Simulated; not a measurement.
Trend from Ti3+ to Rf3+: ionisation energy by Delta-SCF between NIST ground configurations, and size. All-electron calculation, Dirac Kohn-Sham, PBE, spin-unpolarised, spherical densities, point nucleus; open shells fill j = l - 1/2 first. Program: a radial shooting solver on a logarithmic mesh with Libxc functionals.

\begin{tabular}{lrrrrrrr}
species & configuration & IE (eV) & NIST (eV) & kind & outermost & <r> outermost (bohr) & r at 0.001 e/bohr^3 (bohr) \\ \hline
Ti3+ & [Ar] 3d1 & 43.322 & 43.267 & exp. & 3d3/2 & 1.26 & 2.78 \\
Zr3+ & [Kr] 4d1 & 34.325 & 34.418 & exp. & 4d3/2 & 1.83 & 3.24 \\
Hf3+ & [Xe] 4f14 5d1 & 33.245 & 33.37 & semi-emp. & 5d3/2 & 1.92 & 3.27 \\
Rf3+ & [Rn] 5f14 7s1 & 32.035 & 31.87 & theory & 7s1/2 & 2.71 & 3.81 \\
\end{tabular}

Reference values: NIST Atomic Spectra Database (exp. = measured, semi-emp. = semi-empirical, theory = theoretical value adopted there). Spin polarisation and multiplet splitting are left out, so open shells lie too high by an amount that depends on their filling.

Beside tabulated values, note that spin-unpolarised runs miss the spin-polarisation part of the exchange energy of open shells.

Cost: 8 timed runs behind this took 0.11 to 0.42 s of wall time each (median 0.26 s), on one thread (processor not recorded).
